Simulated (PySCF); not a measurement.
PySCF was given this input:
```python
from pyscf import gto, scf, dft, solvent

mol = gto.M(
    atom='''
C     1.78786346    0.54460960   -0.26647939
C     0.83951259   -0.28602686    0.60204486
C    -0.53832909   -0.29984926   -0.02900577
C    -1.43563260    0.83652021    0.38967670
O    -0.87910135   -1.14642752   -0.81455058
H     2.79116483    0.52513269    0.15203241
H     1.45815961    1.57970869   -0.32267066
H     1.82423961    0.13841277   -1.27441945
H     1.21159444   -1.31018975    0.65534406
H     0.79190770    0.13531277    1.60666461
H    -0.89764646    1.78027411    0.35254759
H    -1.75304288    0.66921555    1.41782381
H    -2.31405228    0.88203116   -0.24833613
''',
    basis='6-31g',
    verbose=4,
)

mf = dft.RKS(mol)
mf.xc = 'pbe'
mf = mf.PCM()
mf.with_solvent.method = 'IEF-PCM'
mf.with_solvent.eps = 4.7113
mf.kernel()
```

Question: Estimate the nuclear repulsion energy that PySCF with PBE/6-31G, IEF-PCM(chloroform) returns for this input.

Answer: 177.2625 Eh

Question: Give the total energy at the level PBE/6-31G, IEF-PCM(chloroform).

Answer: -232.1054 Eh

Question: What is the computed dipole moment (PBE/6-31G, IEF-PCM(chloroform))?

Answer: 3.44 D

Question: Give the HOMO energy at the level PBE/6-31G, IEF-PCM(chloroform).

Answer: -5.27 eV

Question: Predict the number of basis functions from PBE/6-31G, IEF-PCM(chloroform).

Answer: 61
